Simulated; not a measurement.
A run on CH$_{7}$NOSSi, SMILES `CO[SiH](N)S` with other settings.

```yaml
crystal:
  periodic: [false, false, false]
  atoms:
    - {symbol: C, position_ang: [-1.774031, 0.984568, -0.428053]}
    - {symbol: O, position_ang: [-1.063734, -0.127451, 0.068102]}
    - {symbol: Si, position_ang: [0.557233, -0.309205, -0.085670]}
    - {symbol: N, position_ang: [1.120880, -1.807836, 0.473018]}
    - {symbol: S, position_ang: [1.415556, 1.254728, 1.092455]}
    - {symbol: H, position_ang: [-1.528495, 1.185403, -1.477546]}
    - {symbol: H, position_ang: [-1.560681, 1.885977, 0.155819]}
    - {symbol: H, position_ang: [-2.841027, 0.767029, -0.357202]}
    - {symbol: H, position_ang: [0.927329, -0.190033, -1.518880]}
    - {symbol: H, position_ang: [1.007847, -2.640027, -0.083244]}
    - {symbol: H, position_ang: [1.141128, -2.011409, 1.459060]}
    - {symbol: H, position_ang: [2.675097, 0.952957, 0.736142]}
basis:
  gaussian: {orbitals: pcseg-2}
hamiltonian: {xc: {name: r2SCAN}, dispersion: rvv10}
scf: {lower_state_search: off}
output: {forces: true}
```

```sh
$ dft run in.yaml --threads 4 --pin off --events-out ev --progress --plain --max-ram 10444MiB
```

Shortened log:

```
Functional definition: r2SCAN+rVV10
  name "r2SCAN+rVV10"
  cite "Furness, Kaplan, Ning, Perdew & Sun, J. Phys. Chem. Lett. 11, 8208 (2020) doi:10.1021/acs.jpclett.0c02405"
  cite "Furness, Kaplan, Ning, Perdew & Sun, J. Phys. Chem. Lett. 11, 9248 (2020) doi:10.1021/acs.jpclett.0c03077"
  cite "Vydrov & Van Voorhis, J. Chem. Phys. 133, 244103 (2010) doi:10.1063/1.3521275"
  cite "Sabatini, Gorni & de Gironcoli, Phys. Rev. B 87, 041108(R) (2013) doi:10.1103/PhysRevB.87.041108"
  cite "Ning et al., Phys. Rev. B 106, 075422 (2022) doi:10.1103/PhysRevB.106.075422"
  parent "r2scan"
  parameter k0 = 0.174
  parameter k1 = 0.065
  parameter a1 = 4.9479
  exchange = r2scan_x(k0 = k0, k1 = k1, a1 = a1)
  correlation = r2scan_c + rvv10(11.95, 0.0093)
these checks for a lower state are left out or cut short: stability, starts, cluster_reference, orbital_swaps, neighbouring_geometries, increment
1338 factors; their error is unknown
mean field evaluation 1: about -23386.7865 eV, gradient 8.5e1 eV
mean field evaluation 2: about -23358.3657 eV, gradient 1.4e2 eV
mean field evaluation 4: about -23400.3553 eV, gradient 1.1e1 eV
mean field evaluation 8: about -23400.5817 eV, gradient 3.0e-1 eV
mean field evaluation 16: about -23400.5134 eV, gradient 3.4e-4 eV
mean field -23400.51342597 eV, -859.9530069668 hartree, gradient 4.9e-6 eV, S^2 0.000000; 0 other end points of the search recorded, 0 dependent functions left out
the calculation of the forces begins
reference -23400.51344224 eV, -859.9530075645 hartree; 29, 29 occupied and 227, 227 virtual orbitals, 1338 factors
Total energy: -23400.51344224 eV, -859.9530075645 hartree
Atom 0 at    -1.774031     0.984568    -0.428053 Å, force    -0.201047     0.266965    -0.111152 eV/Å
Atom 1 at    -1.063734    -0.127451     0.068102 Å, force     0.166248    -0.258735     0.106383 eV/Å
Atom 2 at     0.557233    -0.309205    -0.085670 Å, force     0.002547    -0.000677    -0.058296 eV/Å
Atom 3 at     1.120880    -1.807836     0.473018 Å, force    -0.016779     0.054186    -0.017359 eV/Å
Atom 4 at     1.415556     1.254728     1.092455 Å, force    -0.013251     0.038613     0.026315 eV/Å
Atom 5 at    -1.528495     1.185403    -1.477546 Å, force     0.003623    -0.007064     0.019633 eV/Å
Atom 6 at    -1.560681     1.885977     0.155819 Å, force    -0.000846    -0.020912    -0.007835 eV/Å
Atom 7 at    -2.841027     0.767029    -0.357202 Å, force     0.043112     0.011110    -0.003196 eV/Å
Atom 8 at     0.927329    -0.190033    -1.518880 Å, force    -0.014484    -0.009270     0.026511 eV/Å
Atom 9 at     1.007847    -2.640027    -0.083244 Å, force     0.007209    -0.027084     0.017817 eV/Å
Atom 10 at     1.141128    -2.011409     1.459060 Å, force     0.004998    -0.035517     0.006535 eV/Å
Atom 11 at     2.675097     0.952957     0.736142 Å, force     0.018669    -0.011615    -0.005358 eV/Å
Dipole moment:    -0.012303    -0.244084    -0.147740 e Å
Checks for a lower state left out: stability, starts, cluster_reference, orbital_swaps, neighbouring_geometries, increment
```

Hardware: 4 threads of an AMD EPYC 9R45 on a shared host. Wall time 1.7 s, peak host memory 0.37 GiB.
